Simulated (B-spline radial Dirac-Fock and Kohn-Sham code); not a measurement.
## Elastic and transport cross sections of protactinium for electrons

Level of theory: relativistic (Dirac) partial waves in the static field of the Dirac-Fock atom with Furness-McCarthy exchange, without polarisation or absorption potentials; a radial atomic solver. σ_tr1 and σ_tr2 weight the cross section with 1 − P₁ and 1 − P₂ of cos θ; "backward" is the share scattered beyond 90°.

```
energy (eV)  σ (a₀²)  σ_tr1 (a₀²)  σ_tr2 (a₀²)  σ/σ_tr1  backward (%)
      50000     1.73       0.0187       0.0370     92.1          0.24
      50900     1.71       0.0183       0.0361     93.6          0.24
      55400     1.62       0.0161       0.0321      101          0.21
      63100     1.50       0.0132       0.0268      113          0.18
      67100     1.44       0.0121       0.0246      119          0.17
      70700     1.40       0.0112       0.0229      125          0.16
      88900     1.22      0.00793       0.0167      153          0.12
     100000     1.13      0.00665       0.0141      171          0.11
     106000     1.10      0.00609       0.0130      180          0.10
     108000     1.08      0.00593       0.0127      183         0.098
     117000        ?            ?            ?        ?             ?
     129000    0.980      0.00454      0.00989      216         0.079
     137000    0.948      0.00415      0.00909      228         0.073
     200000    0.779      0.00237      0.00535      329         0.045
     300000    0.649      0.00130      0.00303      499         0.026
```

Question: Fill in the row for 117 keV.

Answer: σ = 1.04 a₀², σ_tr1 = 0.00526 a₀², σ_tr2 = 0.0113 a₀², σ/σ_tr1 = 197, backward 0.089 %. The ratio σ/σ_tr1 is roughly the number of elastic collisions that randomise the direction.

Values without a named source are computed, but for edge energies of neutral atoms, which are taken from tables.
